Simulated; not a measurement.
CF4Li (charge +1), singlet: a pair in one relaxed arrangement.

in.yaml

```yaml
crystal:
  periodic: [false, false, false]
  atoms:
    - {symbol: Li, position_ang: [-0.433425, -0.176838, -2.605837]}
    - {symbol: F, position_ang: [-0.180414, 1.255643, 0.923767]}
    - {symbol: C, position_ang: [0.097529, 0.039494, 0.587142]}
    - {symbol: F, position_ang: [1.343489, -0.251702, 0.767961]}
    - {symbol: F, position_ang: [-0.696282, -0.819712, 1.136560]}
    - {symbol: F, position_ang: [-0.130897, -0.046885, -0.809693]}
basis:
  gaussian: {orbitals: "def2-TZVPPD.json"}
total_charge: 1
hamiltonian: {xc: {name: B97M-V}}
```

The basis file named in the input lies beside it (Basis Set Exchange, JSON).

Command:

```bash
dft run in.yaml --threads 4 --pin off --events-out ev --progress --plain --max-ram 9574MiB
```

What the program printed:

```
Functional definition: B97M-V
  name "B97M-V"
  cite "Mardirossian & Head-Gordon, J. Chem. Phys. 142, 074111 (2015) doi:10.1063/1.4907719"
  cite "Becke, J. Chem. Phys. 107, 8554 (1997) doi:10.1063/1.475007"
  cite "Vydrov & Van Voorhis, J. Chem. Phys. 133, 244103 (2010) doi:10.1063/1.3521275"
  # Of w^i u^j: cxij and so on, Table III.
  parameter cx00 = 1.000
  parameter cx01 = 1.308
  parameter cx02 = 1.901
  parameter cx10 = 0.416
  parameter cx11 = 3.070
  parameter css00 = 1.000
  parameter css02 = -1.855
  parameter css10 = -5.668
  parameter css32 = -20.497
  parameter css42 = -20.364
  parameter cos00 = 1.000
  parameter cos01 = 1.573
  parameter cos03 = -6.298
  parameter cos10 = 2.535
  parameter cos32 = -6.427
  parameter b = 6.0
  parameter c = 0.01
  gx(w, u) = cx00 + cx01*u + cx02*u^2 + (cx10 + cx11*u)*w
  gss(w, u) = css00 + css02*u^2 + css10*w + (css32*w^3 + css42*w^4)*u^2
  gos(w, u) = cos00 + cos01*u + cos03*u^3 + cos10*w + cos32*w^3*u^2
  exchange = spin_sum(e_x_unif_s*gx(b97_w, b97_u_x))
  correlation = spin_sum(e_c_pw_mod_same_spin*gss(b97_w, b97_u_same))
      + integral(e_c_pw_mod_opposite_spin*gos(b97_w_opposite, b97_u_opposite)) + vv10(b, c)
1118 factors; their error is unknown
mean field evaluation 1: about -12097.7205 eV, gradient 8.1e1 eV
mean field evaluation 2: about -12091.2830 eV, gradient 1.1e2 eV
mean field evaluation 4: about -12105.7756 eV, gradient 2.2e0 eV
mean field evaluation 8: about -12105.7841 eV, gradient 2.7e-2 eV
mean field evaluation 16: about -12105.7741 eV, gradient 6.3e-5 eV
mean field -12105.77413546 eV, -444.8789938898 hartree, gradient 6.3e-5 eV, S^2 0.000000; 0 other end points of the search recorded, 0 dependent functions left out
reference -12105.77420300 eV, -444.8789963719 hartree; 22, 22 occupied and 197, 197 virtual orbitals, 1118 factors
Total energy: -12105.77420300 eV, -444.8789963719 hartree
```

The run took about 2.2 s on 4 CPU threads of an Intel Xeon 6975P-C (shared host).
